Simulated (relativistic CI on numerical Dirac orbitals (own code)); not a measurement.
## Slater and spin-orbit integrals, Cf24+

Computed by Dirac-Coulomb-Breit CI, separate exchange-only KLI orbitals for each configuration, model QED (radiative potential, 1s self-energy scaled to tabulated hydrogen-like ionisation energies), unscaled Slater integrals (own radial code, finite nucleus).

Slater integrals F^k, G^k are unscaled and averaged over j, outside the closed core [Kr] 4d10 4f14; ζ comes from projecting the Hamiltonian with its Breit term on Σ l·s of the shell.

- 5s²5p⁶5d⁶: F^2(5d,5d) = 150890, F^4(5d,5d) = 104320, ζ(5d) = 50476 cm⁻¹; <r>(5d) = 0.6932, <r^2>(5d) = 0.5399 (bohr units).
- 5s²5p⁶5d⁵5f: F^2(5d,5d) = 150960, F^4(5d,5d) = 104360, ζ(5d) = 50689, F^2(5d,5f) = 139840, F^4(5d,5f) = 95357, G^1(5d,5f) = 173290, G^3(5d,5f) = 111010, G^5(5d,5f) = 81037, ζ(5f) = 7722 cm⁻¹; <r>(5d) = 0.6927, <r^2>(5d) = 0.5391, <r>(5f) = 0.7676, <r^2>(5f) = 0.6676 (bohr units).
- 5s²5p⁵5d⁷: ζ(5p) = 505570, F^2(5d,5d) = 150980, F^4(5d,5d) = 104380, F^2(5p,5d) = 156320, G^1(5p,5d) = 193390, G^3(5p,5d) = 123550, ζ(5d) = 50720 cm⁻¹; <r>(5p) = 0.6269, <r^2>(5p) = 0.4402, <r>(5d) = 0.6926, <r^2>(5d) = 0.539 (bohr units).

**Question.** Give the Racah parameters of the d shell in 5s²5p⁶5d⁶.

**Answer.** B = F²/49 − 5F⁴/441 = 1897 cm⁻¹ and C = 35F⁴/441 = 8279 cm⁻¹.

Averages of the first 10 configurations, taken without configuration mixing, which lowers the lowest level and can move excited configurations by several eV; other configurations of the list can lie among them:

```
Configuration  Parity  States  Average energy above the lowest level (eV)
    5s²5p⁶5d⁶    even     210                                        28.3
  5s²5p⁶5d⁵5f     odd    3528                                       182.1
    5s²5p⁵5d⁷     odd     720                                       194.5
    5s²5p⁴5d⁸    even     675                                       363.0
  5s²5p⁶5d⁵6s    even     504                                       179.8
  5s²5p⁶5d⁵5g    even    4536                                       319.9
     5s5p⁶5d⁷    even     240                                       340.8
  5s²5p⁶5d⁵6p     odd    1512                                       238.3
 5s²5p⁶5d⁴6s²    even     210                                       335.1
5s²5p⁶5d⁴5f6s     odd    5880                                       335.0
```

Time and hardware: the run behind this took 1.7 s (wall time) on one thread (processor not recorded).
